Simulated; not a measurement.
The numbers below are computed, except where a source is named.
Task: These are the eigenvalues of the occupied orbitals of an atom or ion with whole-number occupations (Ry). Code: a radial shooting solver on a logarithmic mesh with Libxc functionals. Model: Dirac Kohn-Sham, LDA (Slater exchange, Perdew-Zunger correlation), spin-unpolarised, spherical densities, point nucleus.

1s1/2: -9258.846
2s1/2: -1793.742
2p1/2: -1733.179
2p3/2: -1402.777
3s1/2: -496.0983
3p1/2: -468.6719
3p3/2: -391.7246
3d3/2: -349.0120
3d5/2: -333.6672
4s1/2: -165.9333
4p1/2: -153.4619
4p3/2: -132.7656
4d3/2: -113.1131
4d5/2: -109.3099
4f5/2: -83.45392
4f7/2: -82.41336
5s1/2: -73.18950
5p1/2: -67.92528
5p3/2: -61.76515

Which element is it, and in what charge state? The configuration may be excited. Open shells, if any, fill j = l - 1/2 first.

Result: Z = 95, americium, charge +27: Am27+ in [Xe] 4f14. The list shows which subshells hold electrons but not how many an open one holds; the 1s level, -4629.4 hartree, gives Z - s = 96.2 by -(Z - s)^2/2, which with screening and relativity narrows Z to a few neighbours, and the depths of the outer levels then fix element, charge and occupations together.

Timing: the calculation behind this took 0.12 s of wall time on one thread (processor not recorded).
